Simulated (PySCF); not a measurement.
FRb, charge -1, doublet, at a GFN2-xTB geometry (such geometries of metal compounds can be far from the true shape) (a state made from the parent by changing its charge; the spin is typed, not shown lowest) (all electrons, no relativity).

Here is a job for PySCF.
```python
from pyscf import gto, scf

mol = gto.Mole()
mol.atom = '''
    Rb   -0.00000000   -0.00000000   -0.65709383
    F     0.00000000    0.00000000    2.70138576
'''
mol.basis = '3-21g'
mol.charge = -1
mol.spin = 1
mol.verbose = 5
mol.build()

mf = scf.UHF(mol)
mf.kernel()
```

Task: What does this run give for the HOMO energy, Mulliken (on the basis functions themselves) charges in atom order, number of basis functions, nuclear repulsion energy?

Result: 
```json
{
  "HOMO energy": "-0.64 eV",
  "Mulliken (on the basis functions themselves) charges in atom order": "Rb1 -0.21, F2 -0.79",
  "number_of_basis_functions": "35",
  "nuclear_repulsion_energy": "52.4690 Eh"
}
```

These values belong to the state on which the SCF converged, which isn't shown to be the lowest.
